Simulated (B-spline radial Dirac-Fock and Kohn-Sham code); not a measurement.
# Md: input and output of one calculation

ΔSCF core binding energies without Breit or QED terms, calculated with a radial finite-basis atomic code. Keys: rel is the Hamiltonian (dirac, or spin-free x2c and nr, where L3 and M5 stand for the whole 2p and 3d shells), method is hf or an exchange,correlation pair (spin-unpolarised, also for the hole states), nuc the nuclear model, radius_factor scales its radius, rmax is the box in bohr, h the logarithmic mesh step, order the B-spline order, points the quadrature points per cell, c_factor scales the speed of light, and damp, ndamp, maxit and tol steer the iteration. The run stops when the commutator error falls below 10·tol·max(1, Z/10), or the numerical noise floor, and the energy has settled to about 1e-8 Ha; the virial ratio is −V/T.

Input (task.json):

```json
{"items": [{"Z": 101, "q": 0, "cfg": [[1, 0, 2], [2, 0, 2], [2, 1, 6], [3, 0, 2], [3, 1, 6], [3, 2, 10], [4, 0, 2], [4, 1, 6], [4, 2, 10], [4, 3, 14], [5, 0, 2], [5, 1, 6], [5, 2, 10], [5, 3, 13], [6, 0, 2], [6, 1, 6], [7, 0, 2]], "A": 258, "rrms": 5.8921, "do": "settings", "holes": ["K", "L3", "M5"],
  "settings": [{"rel": "dirac", "method": "lda,vwn", "nuc": "fermi", "radius_factor": 1.0, "rmax": 45.0, "h": 0.3, "order": 8, "points": 10, "c_factor": 1.0, "maxit": 77, "damp": 0.5, "ndamp": 3, "tol": 1e-08, "cfg": "1s2 2s2 2p6 3s2 3p6 3d10 4s2 4p6 4d10 4f14 5s2 5p6 5d10 5f13 6s2 6p6 7s2 7p3"}]}]}
```

Command: `python xray2_run.py task.json out`

Ground-state iterations:

```
iter   energy (Ha)        error
   1   -35789.85801993  4.67e+00
   2   -35709.08500308  1.15e+00
   3   -35772.11139976  9.89e-01
   4   -35791.72738692  2.63e-01
   5   -35718.80974929  9.01e-01
   6   -35781.10693641  7.06e-01
   7   -35792.28022032  2.04e-01
   8   -35793.30921748  1.31e-01
   9   -35792.93889510  7.12e-02
  10   -35716.49696005  9.76e-01
  11   -35716.40735618  9.79e-01
  12   -35715.82867550  9.98e-01
  13   -35715.81894993  9.98e-01
  14   -35715.81539744  9.99e-01
  15   -35716.10800496  9.90e-01
  23   -35793.10181816  6.89e-02
  31   -35793.80156061  1.05e-02
  39   -35793.80305783  9.81e-03
  47   -35793.80272211  9.93e-03
  55   -35793.80410717  9.29e-03
  63   -35793.79599902  1.23e-02
  71   -35793.82823191  9.55e-03
  77   -35793.80177548  1.02e-02
```

The ground state had not converged after 77 iterations, with total energy -35793.80178 Ha, virial ratio 1.77171 and highest orbital energy 4.25 eV. Holes are computed only in closed shells, and unreliable hole states are left out.

**Question.** One setting is unsound. Which, and why?

**Answer.** cfg describes an anion whose outer electrons are not bound. With the default settings (Dirac Hartree-Fock): The ground state converged in 12 iterations, with total energy -35792.95034 Ha, virial ratio 1.77201 and highest orbital energy -5.62 eV. ΔSCF binding energies: K (1s) 146553.6 eV, L3 (2p3/2) 21439.4 eV, M5 (3d5/2) 4631.0 eV.
